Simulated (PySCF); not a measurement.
Geometry (Å), atoms numbered from 1 in this order:
```xyz
30

Ga   -0.198    0.347   -0.003
O     0.127    0.533    2.263
C     0.753   -0.583    2.882
C    -0.357   -1.354    3.617
C    -1.603   -0.472    3.440
C    -1.010    0.871    3.041
H     1.526   -0.220    3.581
H     1.250   -1.161    2.090
H    -0.510   -2.355    3.191
H    -0.102   -1.484    4.679
H    -2.230   -0.852    2.621
H    -2.221   -0.410    4.347
H    -1.664    1.497    2.419
H    -0.690    1.456    3.924
O    -0.531    0.191   -2.269
C     0.055   -0.944   -2.892
C     1.314   -0.441   -3.622
C     1.270    1.082   -3.429
C    -0.177    1.331   -3.036
H    -0.673   -1.384   -3.596
H     0.261   -1.682   -2.104
H     2.231   -0.874   -3.200
H     1.279   -0.715   -4.687
H     1.930    1.384   -2.603
H     1.568    1.642   -4.328
H    -0.338    2.217   -2.408
H    -0.837    1.397   -3.922
H     1.373    0.260   -0.219
H    -0.951    1.738    0.004
H    -0.988   -1.015    0.207
```

Geometry: PBE0-D3(BJ)/def2-SVP; GIAO shifts from PySCF 2.14.0 with density-fitted response routines, gas phase, non-relativistic, averaged over equivalent atoms.

At PBE0/pcSseg-1 (pcSseg-2 on Ga) (328 basis functions):
| atoms | δ (ppm) |
| --- | --- |
| Ga1 | 288.6 |
| O2/O15 | 70.9 |
| C3/C6/C16/C19 | 69.6 |
| C4/C5/C17/C18 | 26.1 |
| H28/H29/H30 | 4.21 |
| H7/H8/H13/H14/H20/H21/H26/H27 | 3.65 |
| H9/H10/H11/H12/H22/H23/H24/H25 | 1.73 |

References, each an isolated molecule treated in the same way: [Ga(H2O)6]3+ for $^{71}$Ga (σ = 1817.03 ppm); $^{17}$O (σ = 334.56 ppm) vs H2O; $^{13}$C (σ = 184.41 ppm) and $^{1}$H (σ = 31.27 ppm) vs TMS.

What do these become at PBE/pcSseg-1 (pcSseg-2 on Ga)?

## Answers


```csv
atoms,δ at PBE/pcSseg-1 (pcSseg-2 on Ga),change
Ga1,286.6,-2.0
O2/O15,88.0,+17.1
C3/C6/C16/C19,72.4,+2.8
C4/C5/C17/C18,27.4,+1.3
H28/H29/H30,4.45,+0.24
H7/H8/H13/H14/H20/H21/H26/H27,3.77,+0.12
H9/H10/H11/H12/H22/H23/H24/H25,1.78,+0.05
```

Chemical shifts δ = σref − σ; [Ga(H2O)6]3+ for $^{71}$Ga (σref 1747.17); H2O for $^{17}$O (σref 334.63); TMS for $^{13}$C (σref 180.03), $^{1}$H (σref 31.20), all at this level.

The largest change is at O2/O15 (oxygen bonded to 2 C, Ga). Cost: 328 basis functions.

Relativistic effects, spin–orbit coupling among them, are left out; they matter for Ga and for the light atoms bonded to it. Experimental scales use liquid or dissolved standards, which lie at an offset from isolated H2O (liquid H2O: subtract about 36 ppm).

Wall time of the runs with 30 atoms in the input: PBE/pcSseg-1 Ga:pcSseg-2 NMR shielding, 46 s; PBE0/pcSseg-1 Ga:pcSseg-2 NMR shielding, 52 s. They ran on 2 threads of AMD EPYC 9R45. Each time covers all that its run computed. The hosts were shared, so the times are rough.
